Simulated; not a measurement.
Saddle point of CH₉NOSi, closed shell (CH₆OSi ([CH3][SiH2][OH]) + NH₃ → SiNH₅O ([NH2][SiH2][OH]) + CH₄; bonds formed: Si1–N7, C2–H6; bonds broken: Si1–C2, H6–N7), PBE0-D4/def2-TZVP structure:

Si1  (0.332, 0.725, 0.259)
C2  (-0.608, -1.271, 0.912)
H3  (1.497, 0.225, 1.016)
H4  (-0.973, 1.256, 0.737)
O5  (1.047, 2.157, -0.271)
H6  (-0.195, -0.948, -0.538)
N7  (0.190, -0.196, -1.365)
H8  (-0.544, -0.899, 1.940)
H9  (-1.672, -1.468, 0.726)
H10  (-0.077, -2.233, 0.915)
H11  (0.449, 2.880, -0.463)
H12  (-0.509, 0.138, -2.016)
H13  (1.062, -0.366, -1.851)
(Å)

Energies are electronic, without zero-point energy. Barriers and step energies count from the start structure reached by relaxing down the imaginary mode; all methods use the PBE0-D4 structures, on which another method's saddle can fall below an end. Basis: def2-TZVPP, with def2-QZVPP for the basis limit; cores frozen in the correlated methods. B3LYP uses VWN-RPA correlation. Extrapolation: Hartree–Fock as exp(−7.88 √X), correlation as X^−2.97.

```tsv
method	barrier (eV)	step energy (eV)
SPW92	1.541	-0.490
PBE-D4	?	-0.506
BLYP-D4	2.110	-0.567
r2SCAN-D4	2.020	-0.571
B97M-V	2.239	-0.553
PBE0-D4	2.040	-0.528
B3LYP-D4	2.215	-0.583
r2SCAN0-D4	2.114	-0.578
BHLYP-D4	2.401	-0.614
CAM-B3LYP-D4	2.245	-0.602
wB97X-V	2.218	-0.570
wB97M-V	2.155	-0.570
B2PLYP	2.262	-0.607
PBE-QIDH	2.148	-0.570
RPA on PBE	?	-0.558
HF	?	-0.705
MP2	2.167	-0.589
CCSD	2.352	-0.585
CCSD(T)	2.243	-0.569
```

Fill in the withheld barriers. (Judge from chemistry; the value comes from the calculation.)

By the calculation: PBE-D4 1.892; HF 2.921; RPA on PBE 2.251 eV. Each is the energy of the saddle less that of the start structure, by the same method.

For comparison, the barrier by CCSD(T) at an estimated basis limit (MP2 extrapolated from triple and quadruple zeta, plus CCSD(T) − MP2 in triple zeta) is 2.226 eV.

T1 diagnostic: at most 0.011.

Labels in which every atom is bracketed show which atoms are joined, not bond orders.

For scale, one of the runs: CCSD(T)/def2-TZVPP, 261 basis functions, launched by `dft run in.yaml --threads 4 --pin off --events-out ev --progress --plain --max-ram 9574MiB`. Hardware: 4 CPU threads of an Intel Xeon, shared host. Wall time 3.1 min; peak host memory 6.2 GiB.
